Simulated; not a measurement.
A nudged elastic band was laid between two geometries of CH₆NSi₂ (10 atoms, charge 1, multiplicity 1).

Level of theory: RKS r2SCAN-D4/STO-3G.

```
movable images  : 9
climbing image  : yes
spring          : 5.0 eV/Å²
optimiser       : quadratic models (default)
start path      : through a guess of the saddle point
force threshold : 0.05 eV/Å
iteration limit : 50
end points      : relaxed
```

First end point:

```xyz
10
Properties=species:S:1:pos:R:3
Si -1.437 1.281 -1.019
Si -0.849 -0.560 0.071
C 0.914 -1.145 -0.144
N 0.727 -0.186 1.063
H -2.419 1.067 -2.075
H -1.935 2.370 -0.184
H 1.214 -2.151 0.185
H 1.594 -0.731 -0.903
H 1.288 0.701 1.015
H 0.903 -0.644 1.992
```

Last end point:

```xyz
10
Properties=species:S:1:pos:R:3
Si -1.441 1.973 -1.505
Si -0.914 -0.072 -0.463
C 0.799 -0.798 -0.389
N 0.320 -0.188 0.955
H -1.835 -1.146 -0.124
H -0.674 2.636 -0.401
H 0.959 -1.882 -0.314
H 1.674 -0.263 -0.784
H 0.894 0.625 1.290
H 0.219 -0.885 1.735
```

(1) Which bonds break or form, and what moves?

(2) What energy profile does the band end with?

(3) What is the geometry of the highest image?

(4) What are the harmonic wavenumbers there?

## Answers

(1) Bonds broken: Si1–H5. Bonds formed: Si2–H5.

(2) It converged. The highest image is number 4 of 0 to 10, 28.1 kcal/mol above the first end and 25.8 kcal/mol above the last; the last end lies 2.3 kcal/mol above the first. A vibrational analysis at the climbing image gives one clearly imaginary mode, 463i cm⁻¹: a first-order saddle point. The orbitals stay closed-shell, which can raise the energy where a bond breaks towards radicals; this wasn't checked here. Limits of this set-up: minimal basis, the dipole of an ion depends on the origin.

| image | path coordinate (Å) | energy (kcal/mol) | Si1–H5 (Å) | Si2–H5 (Å) |
| --- | --- | --- | --- | --- |
| 0 | 0.00 | 0.0 | 1.46 | 3.12 |
| 1 | 0.69 | 2.2 | 1.46 | 2.92 |
| 2 | 1.38 | 9.7 | 1.46 | 2.65 |
| 3 | 2.08 | 21.0 | 1.48 | 2.32 |
| 4 | 2.77 | 28.1 | 1.59 | 1.92 |
| 5 | 3.37 | 23.6 | 1.86 | 1.62 |
| 6 | 3.97 | 15.7 | 2.50 | 1.47 |
| 7 | 4.58 | 7.8 | 3.00 | 1.45 |
| 8 | 5.18 | 4.3 | 3.25 | 1.45 |
| 9 | 5.78 | 2.8 | 3.35 | 1.46 |
| 10 | 6.38 | 2.3 | 3.43 | 1.45 |

(3) 
```xyz
10
Properties=species:S:1:pos:R:3
Si -1.635 1.697 -1.553
Si -0.238 0.509 -0.365
C 0.913 -0.936 -0.240
N 0.741 -0.199 1.125
H -1.909 0.168 -1.241
H -2.288 2.163 -0.308
H 0.538 -1.970 -0.191
H 1.948 -0.886 -0.608
H 1.621 0.241 1.499
H 0.309 -0.787 1.882
```

(4) 463i, 91, 246, 394, 426, 604, 671, 727, 825, 860, 985, 1051, 1087, 1149, 1241, 1333, 1570, 1732, 2026, 2523, 3371, 3514, 3589, 3768 cm⁻¹.

Time of the run: 6.3 min on 1 thread of Arm Neoverse V2, on a shared host, peak memory 0.11 GiB.
